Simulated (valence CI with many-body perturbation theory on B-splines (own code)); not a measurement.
The numbers below are computed, except where a source is named.
**Sg2+: what the settings do**

Level of theory: configuration interaction combined with many-body perturbation theory (CI+MBPT): four valence electrons over a frozen Dirac-Fock core [Rn] 5f14, a basis of 6 s, 6 p, 5 d, 5 f, 1 g functions for each j, with the one-electron correlation potential Σ1, the two-electron term Σ2, the three-electron term Σ3, Breit, model QED; selected CI, second order for the rest, scaled by the run's own slope (own B-spline code, finite nucleus).

No measured spectrum was set against this ion. As an estimate, terms of the open shell hold to 2 to 4 % of their energy, and close levels can change places; different configurations can be misplaced against each other by 1,000 to 8,000 cm⁻¹. Only levels of the ground parity were solved; by the run's estimate the other parity begins above the list, which can be wrong where configurations are misplaced.

The reference run has the lowest level 6d3 7s 5F_1 and an ionisation energy of 25.5362 eV. Its largest variational space holds 10000 state functions.

Names give the largest LS component (configuration and term), which can be under half, so a name can repeat, a term be missing and a line seem to break the LS rules; names also repeat where a configuration has a term twice.

Changed runs:
A. correlating orbitals by l 3 3 3 3 1 → 4 4 0 0 0; screening of Σ1 on → off
B. scale of Σ1 1 → 1.1
C. orbitals per symmetry with explicit Σ2 and valence Breit (the others get mean screening factors) 5 → 4
D. box radius (bohr) 21.067 → 6.23 (bad on purpose)

Excitation energies of the reference run in cm⁻¹, and shifts in cm⁻¹:

| Level | Reference | A | B | C |
| --- | --- | --- | --- | --- |
| 6d3 7s 5F_2 | 1857 | -254 | +56 | +31 |
| 6d4 3P_0 | 2504 | -94 | -30 | -39 |
| 6d2 7s2 3F_2 | 3870 | -40 | +159 | +83 |
| 6d3 7s 3P_1 | 8059 | +399 | +143 | +10 |
| 6d3 7s 5F_3 | 8288 | +1037 | +170 | +38 |
| 6d3 7s 3P_2 | 8823 | +573 | +173 | +39 |
| 6d3 7s 5F_4 | 12457 | +1608 | +220 | +54 |
| 6d2 7s2 3F_3 | 13149 | +826 | +305 | +113 |
| 6d3 7s 5F_5 | 15637 | +2171 | +235 | +69 |
| 6d4 5D_0 | 15692 | +1337 | +43 | -8.7 |
| 6d3 7s 5P_2 | 16315 | +2013 | +173 | +34 |
| 6d3 7s 5P_1 | 17169 | +2087 | +76 | -22 |
| Ionisation energy (eV) | 25.5362 | +0.3648 | +0.1007 | +0.0189 |

Run D: It gave no result. The program said: "need at least one array to concatenate".

Cost: 5 timed runs behind this (1 unconverged or failed) lasted 54 to 96 s of wall time each (median 91 s), on one thread of Arm Neoverse V1. The hosts were shared with other jobs, which can slow a run.
